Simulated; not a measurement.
Results of a calculation; reference values are marked as such.
Species: neutral curium. Configuration: [Rn] 5f(up 3.5, down 3.5) 6d(up 0.5, down 0.5) 7s2 (fractional occupations, a model configuration). Level of theory: scalar-relativistic Kohn-Sham, SCAN, spin-polarised, spherical densities, finite nucleus; meta-GGA in the generalised Kohn-Sham scheme; Fermi nuclear charge, rms radius 5.8153 fm (a radial shooting solver on a logarithmic mesh with Libxc functionals).

Unscreened Slater integrals over Kohn-Sham orbitals (eV). They are taken over the spin-up orbitals.

| integral | value |
|---|---|
| F0(6d,6d) | 7.9800 |
| F2(6d,6d) | 3.9818 |
| F4(6d,6d) | 2.5691 |
| F0(6d,7s) | 7.0270 |
| G2(6d,7s) | 2.8434 |
| F0(6d,5f) | 10.324 |
| F2(6d,5f) | 3.0186 |
| F4(6d,5f) | 1.5485 |
| G1(6d,5f) | 1.7476 |
| G3(6d,5f) | 1.2638 |
| G5(6d,5f) | 0.93925 |
| F0(6d,6p) | 9.8964 |
| F2(6d,6p) | 4.2288 |
| G1(6d,6p) | 4.3793 |
| G3(6d,6p) | 2.7104 |
| F0(7s,7s) | 6.4901 |
| F0(7s,5f) | 8.2929 |
| G3(7s,5f) | 0.47650 |
| F0(7s,6p) | 8.0474 |
| G1(7s,6p) | 0.79151 |
| F0(5f,5f) | 20.272 |
| F2(5f,5f) | 9.9456 |
| F4(5f,5f) | 6.4536 |
| F6(5f,5f) | 4.7239 |
| F0(5f,6p) | 16.273 |
| F2(5f,6p) | 7.2125 |
| G2(5f,6p) | 4.8702 |
| G4(5f,6p) | 3.5597 |
| F0(6p,6p) | 14.479 |
| F2(6p,6p) | 7.8871 |

Derived for the open shells (J is the average intra-shell exchange parameter used in DFT+U). 5f: F4/F2 = 0.649, F6/F2 = 0.475, J = (286 F2 + 195 F4 + 250 F6)/6435 = 0.8211 eV. 6d: Racah B = F2/49 - 5 F4/441 = 0.05213 eV, C = 35 F4/441 = 0.2039 eV, C/B = 3.91, F4/F2 = 0.645, J = (F2 + F4)/14 = 0.4679 eV.

The run behind this took 0.43 s of wall time on one thread (processor not recorded).
